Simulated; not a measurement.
Ideal-gas functions of ClFH$_{3}$NOSi, SMILES `N[Si](O)(F)Cl` at 800 K and 1 bar, from a frequency run at PBE0-D4/def2-TZVP.

Molar mass 115.57 g/mol, point group C1 (symmetry number 1), electronic degeneracy 1, moments of inertia 129.351, 205.9, 216.273 u Å². Harmonic wavenumbers (cm⁻¹, unscaled): 175, 192, 241, 302, 318, 337, 383, 397, 546, 806, 829, 868, 978, 991, 1577, 3613, 3711, 3929.

Use S(trans) = R[1.5 ln M + 2.5 ln T − 1.1517]; rotational temperatures θ = 24.2544 K / I; S(rot) = R[ln(√π/σ · √(T³/θAθBθC)) + 1.5]; for each mode x = 1.438777 ν̃/T, S = R[x/(eˣ − 1) − ln(1 − e⁻ˣ)] and H = RT x/(eˣ − 1); 1 cm⁻¹ = 0.0119627 kJ/mol; R = 8.31446 J/(mol·K).

Problem. By hand: the entropy, in J/(mol·K).

Solution. Translation 188.6. Rotation: θ = 0.1875, 0.1178, 0.1121 K, giving 125.5. Vibration, mode by mode: 17.96, 17.20, 15.33, 13.49, 13.07, 12.60, 11.58, 11.29, 8.79, 5.92, 5.72, 5.41, 4.61, 4.53, 1.97, 0.09, 0.08, 0.06, in all 149.7. Electronic 0.0. Sum 463.8 J/(mol·K).

Problem. By hand: H − E and G − E in kJ/mol, counted from the electronic energy.

Solution. Zero-point energy ½ × 20193 × 0.0119627 = 120.8; thermal vibration 59.2; translation, rotation and pV give 4 RT = 26.6. H − E = 206.6 kJ/mol, and G − E = 206.6 − 800 × 463.8/1000 = -164.4 kJ/mol.

Vibration gives 32 % of the entropy. The sum counts one conformer and one mirror image; others add a mixing term.

Wall-clock times of runs on this molecule (8 atoms): PBE0-D4/def2-TZVP relaxation, 59 s; PBE0-D4/def2-TZVP vibrational analysis, 2 min. They ran on 4 threads of AMD EPYC 7R43. The hosts were shared with other jobs. The program was a development build.
